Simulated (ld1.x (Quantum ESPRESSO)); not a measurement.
**Np (Z = 93) PAW: all-electron and pseudo phase curves**

neptunium, PAW, made with ld1.x (Quantum ESPRESSO) 7.5 (PBE, scalar-relativistic). Core [Xe] 4f14 5d10, reference 5f3.5 6s2 6p6 6d1.5 7s2 7p0. Waves: 6s (bound): rcut 2.05, rcutus 2.35 bohr; 7s (bound): rcut 2.05, rcutus 2.35 bohr; 6p (bound): rcut 2.30, rcutus 2.75 bohr; 7p (bound, empty): rcut 2.30, rcutus 2.75 bohr; 6d (bound): rcut 2.95, rcutus 3.90 bohr; 6d channel at 0.15 Ry: rcut 2.95, rcutus 3.90 bohr; 5f (bound): rcut 1.30, rcutus 1.65 bohr; 5f channel at 2 Ry: rcut 1.30, rcutus 1.65 bohr. Local part: all-electron potential smoothed inside 1.55 bohr (lloc = -2). Core correction: a·sin(br)/r model core, default radius (core density twice the valence density). Augmentation charge: PSQ, radius 1.00 bohr.

The phase is arctan(r·u′/u) with u = r·R(r), unwrapped; energies in Ry, scanned from -6 to 5 Ry. A pole is an energy at which the radial function vanishes at the test radius. The pseudo phase is shifted by a multiple of π to meet the all-electron one at the reference energy, and phase errors are pseudo minus all-electron; the curves can meet again beyond the range given. Levels narrower than the energy grid can be missing from the lists of poles.

**Question.** For each channel, where are the poles, and over which energies does the pseudopotential scatter like the atom?

**Answer.**

```tsv
channel	radius (bohr)	reference energy (Ry)	poles, all-electron	poles, pseudo	unbroken range about the reference energy with phases within 0.05 rad	phase error 1 Ry above the reference energy (rad)
s	4.26	-0.33	0.24, 3.64	0.25, 4.69	below 1.5	+0.001
p	4.26	-0.09	-1.83, 1.10, 4.85	-1.83, 1.10, 4.63	below 2.5	-0.001
d	4.26	-0.20	0.01, 2.53	0.01, 0.65, 3.43	below 0.5	-2.956
f	4.26	-0.43	-0.42, 1.73, 4.76	-0.42, 1.73, 4.76	the whole range	+0.000
```

The ghost test of this file was not conclusive. Its overlap operator is not positive definite in a basis up to 400 Ry (lowest eigenvalue s -1.29, p -0.02), so the file is unfit for use: the generalised eigenproblem breaks down once the basis is large enough, and its test numbers describe a broken file.

Phases in the d channel:

```json
{"E (Ry)": "-6.00", "all-electron": "1.474", "pseudo": "1.474"}
{"E (Ry)": "-5.48", "all-electron": "1.469", "pseudo": "1.469"}
{"E (Ry)": "-4.96", "all-electron": "1.464", "pseudo": "1.464"}
{"E (Ry)": "-4.44", "all-electron": "1.458", "pseudo": "1.458"}
{"E (Ry)": "-3.92", "all-electron": "1.450", "pseudo": "1.450"}
{"E (Ry)": "-3.40", "all-electron": "1.441", "pseudo": "1.441"}
{"E (Ry)": "-2.88", "all-electron": "1.429", "pseudo": "1.429"}
{"E (Ry)": "-2.36", "all-electron": "1.413", "pseudo": "1.413"}
{"E (Ry)": "-1.84", "all-electron": "1.391", "pseudo": "1.390"}
{"E (Ry)": "-1.32", "all-electron": "1.352", "pseudo": "1.351"}
{"E (Ry)": "-0.80", "all-electron": "1.263", "pseudo": "1.262"}
{"E (Ry)": "-0.28", "all-electron": "-0.030", "pseudo": "-0.031"}
{"E (Ry)": "0.24", "all-electron": "-1.724", "pseudo": "-1.724"}
{"E (Ry)": "0.76", "all-electron": "-2.090", "pseudo": "-5.060"}
{"E (Ry)": "1.28", "all-electron": "-4.058", "pseudo": "-6.489"}
{"E (Ry)": "1.80", "all-electron": "-4.561", "pseudo": "-7.558"}
{"E (Ry)": "2.32", "all-electron": "-4.681", "pseudo": "-7.734"}
{"E (Ry)": "2.84", "all-electron": "-4.752", "pseudo": "-7.806"}
{"E (Ry)": "3.36", "all-electron": "-4.825", "pseudo": "-7.849"}
{"E (Ry)": "3.88", "all-electron": "-4.975", "pseudo": "-7.882"}
{"E (Ry)": "4.40", "all-electron": "-6.238", "pseudo": "-7.913"}
{"E (Ry)": "4.92", "all-electron": "-7.600", "pseudo": "-7.948"}
```

Cost: the run behind this took 3.3 s (wall time) on one thread (processor not recorded).
